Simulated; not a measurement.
Reactions of `BCB(N)[SiH3]`.

Gas-phase electronic energies from the program, PBE0-D4/def2-TZVP geometries. CCSD(T)/CBS adds triple-zeta CCSD(T) − MP2 to the extrapolated MP2 energy (def2 sets, frozen cores). This one scheme is used for every species. Functionals use def2-TZVPP. B3LYP here is the variant with VWN-RPA as its local correlation; programs differ in this. Triplets are unrestricted, without spin–orbit coupling. def2 core potentials past Kr. For Ge, In, Se outer-core shells are correlated without core-valence functions, which leaves a few kJ/mol of doubt a bond. Scalar relativity is left out up to krypton. Each species was taken in one conformer, which may not be the lowest.

| reaction | B2PLYP (kJ/mol) | B3LYP-D4 (kJ/mol) | ωB97X-V (kJ/mol) | HF/CBS(def2) (kJ/mol) |
| --- | --- | --- | --- | --- |
| `BCB(N)[SiH3]` + `CB(O)S` → `CB(S)O[SiH3]` + `BCBN` | -107 | -104 | -99 | -134 |
| `BCB(N)[SiH3]` → `BB(N)[SiH3]` + `[CH2]` (triplet) | 501 | 501 | 520 | 360 |
| `BCB(N)[SiH3]` + H–F → `NB(F)[SiH3]` + `BC` | -128 | -123 | -122 | -154 |
| `BCB(N)[SiH3]` + `C=C` → `C=CB(N)[SiH3]` + `BC` | 0 | 0 | 3 | -6 |
| `BCB(N)[SiH3]` + `NBO` → `NBO[SiH3]` + `BCBN` | -113 | -106 | -104 | -140 |
| `BCB(N)[SiH3]` + NH₃ → `BN` + `CB(N)[SiH3]` | -137 | -135 | -131 | -139 |
| `BCB(N)[SiH3]` + `[GeH3][SeH]` → `[SiH3][Se][GeH3]` + `BCBN` | -84 | -80 | -80 | -94 |
| `BCB(N)[SiH3]` + H–F → `NB([SiH3])CF` + BH₃ | 103 | 102 | 100 | 78 |
| `BCB(N)[SiH3]` + `[OH][GeH2][OH]` → `[OH][GeH2][O][SiH3]` + `BCBN` | -128 | -122 | -120 | -157 |
| `BCB(N)[SiH3]` + `[OH][In]([OH])[SH]` → `[OH][In]([SH])[O][SiH3]` + `BCBN` | -126 | -120 | -119 | -156 |

(1) Give the CCSD(T)/CBS values in the same order. (Best estimate.)

Largest T1 diagnostic: 0.016, for `[OH][In]([OH])[SH]`.

Results:

(1) The program gave: -102, 513, -110, 4, -105, -127, -85, 117, -121, -123 kJ/mol.

Wall-clock times of runs on species here (2 to 14 atoms): PBE0-D4/def2-TZVPP single point (24 runs), 0.15 to 5 s each; wB97X-V/def2-TZVPP single point (24 runs), 0.4 to 14 s each; PBE0-D4/def2-TZVP relaxation (24 runs), 0.76 to 85 s each; PBE0-D4/def2-TZVP vibrational analysis (21 runs), 1.2 s to 3.9 min each. They ran on 2 to 4 threads of various AMD EPYC, Arm Neoverse and Intel Xeon processors (where recorded). Some hosts were shared, so the times are rough. The program was a development build.
